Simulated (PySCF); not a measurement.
Ranking problems on computed properties.

Each SMILES stands for a single optimised conformer of the isolated species, non-relativistic unless stated. Electronic properties by PySCF.

The conformers computed, where there is a choice (atom-mapped SMILES and torsion angles):
- `[CH:1]#[C:2][P-:3][CH:4]1[CH2:5][CH2:6]1`: C2–P3–C4–C5 37°
- `[CH3:1][S:2][CH-:3][C:4]#[N:5]`: C1–S2–C3–C4 -99°
- `[CH2:1]=[CH:2][c:3]1[p:4][p:5][c:6]([CH3:7])[p-:8]1`: C1–C2–C3–P4 -179°
- `[CH2:1]=[C:2][CH2:3][Si@@H:4]1[CH2:5][C@H:6]1[CH3:7]`: C1–C2–C3–Si4 1°, C2–C3–Si4–C5 -85°
- `[CH3:1][c:2]1[cH:3][cH:4][c:5]([P:6]=[C:7]=[O:8])[cH:9][cH:10]1`: C4–C5–P6–C7 0°
- `[CH2:1]=[CH:2][c:3]1[cH:4][cH:5][cH:6][c:7]([C:8](=[CH2:9])[CH3:10])[cH:11]1`: C1–C2–C3–C4 -172°, C6–C7–C8–C9 142°
- `[CH3:1][O:2][CH:3]([O:4][CH3:5])[C@H:6]([F:7])[S:8](=[O:9])(=[O:10])[Cl:11]`: C1–O2–C3–O4 80°, O2–C3–O4–C5 -167°, O2–C3–C6–F7 158°, C3–C6–S8–O9 -94°
- `[CH3:1][c:2]1[cH:3][cH:4][cH:5][cH:6][c:7]1[P:8]=[C:9]=[O:10]`: C6–C7–P8–C9 0°
- `[CH3:1][O:2][c:3]1[cH:4][cH:5][c:6]([C:7]#[P:8])[cH:9][cH:10]1`: C1–O2–C3–C4 180°
- `[CH2:1]=[C:2]([CH3:3])[P@@:4](=[O:5])([OH:6])[C:7]([F:8])([F:9])[F:10]`: C1–C2–P4–O5 -146°, C2–P4–C7–F8 -59°, H–O6–P4–C2 -138°
- `[F:1][CH:2]([F:3])[O:4][C:5](=[S:6])[C:7]([F:8])([F:9])[F:10]`: F1–C2–O4–C5 -157°, C2–O4–C5–S6 0°, O4–C5–C7–F8 -177°

The conformers of `C=C[C@@H]1CCc2ccccc21` aren't listed.

Problem. Rank by smallest rotational constant, highest first (GFN2-xTB).
A. `C=[C]C[Si@@H]1C[C@H]1C` [radical]
B. `C=Cc1ppc(C)[p-]1`
C. `C#C[P-]C1CC1`
D. `CS[CH-]C#N`
E. `Cc1ccc(P=C=O)cc1`

Solution. D (1.988 GHz), C (1.810 GHz), A (0.985 GHz), B (0.693 GHz), E (0.520 GHz).

Problem. Give the two extremes of that set in cm⁻¹.

Solution. `Cc1ccc(P=C=O)cc1`: 0.0173 cm⁻¹; `CS[CH-]C#N`: 0.0663 cm⁻¹.

Problem. Rank by dipole moment, lowest first (PBE0/pcSseg-1 at GFN2-xTB geometries).
A. `Cc1ccccc1P=C=O`
B. `Cc1ccc(P=C=O)cc1`
C. `C=Cc1cc(ccc1)C(=C)C`
D. `ClS([C@H](C(OC)OC)F)(=O)=O`

Solution. C (0.47 D), A (1.93 D), B (2.49 D), D (4.55 D).

Problem. Rank by HOMO–LUMO gap, lowest first (PBE0/pcSseg-1 at GFN2-xTB geometries).
A. `COc1ccc(C#P)cc1`
B. `C=CC#C/C=C\C#CC(C)C`
C. `C=C[C@@H]1CCc2ccccc21`
D. `FC(F)OC(=S)C(F)(F)F`
E. `C=C(C)[P@@](=O)(O)C(F)(F)F`
F. `CC1=CC=CC=C1P=C=O`
G. `C(c1cccc(C(C)=C)c1)=C`

Solution. F (4.24 eV), B (4.40 eV), A (4.59 eV), D (4.94 eV), G (5.47 eV), C (6.63 eV), E (7.34 eV).

Problem. By how much do the two ends of that ranking differ?

Solution. By 3.10 eV, between `C=C(C)[P@@](=O)(O)C(F)(F)F` and `Cc1ccccc1P=C=O`.

Problem. Rank by HOMO energy, highest first (PBE0/pcSseg-1 at GFN2-xTB geometries).
A. `COC(OC)[C@H](F)S(=O)(=O)Cl`
B. `C=C(C)[P@@](=O)(O)C(F)(F)F`
C. `O=C=Pc1ccccc1C`
D. `FC(F)OC(=S)C(F)(F)F`
E. `C=Cc1cccc(C(=C)C)c1`
F. `CC1=CC=C(P=C=O)C=C1`
G. `C=C[C@@H]1CCc2ccccc21`

Solution. F (-6.22 eV), C (-6.33 eV), E (-6.54 eV), G (-6.81 eV), D (-8.06 eV), A (-8.36 eV), B (-8.48 eV).

Cost: 13 timed runs behind this (inputs of 9 to 23 atoms) took 10 s to 3.5 min of wall time each (median 49 s), on one thread of various Arm Neoverse and Intel Xeon processors (where recorded). Some hosts were shared with other jobs.
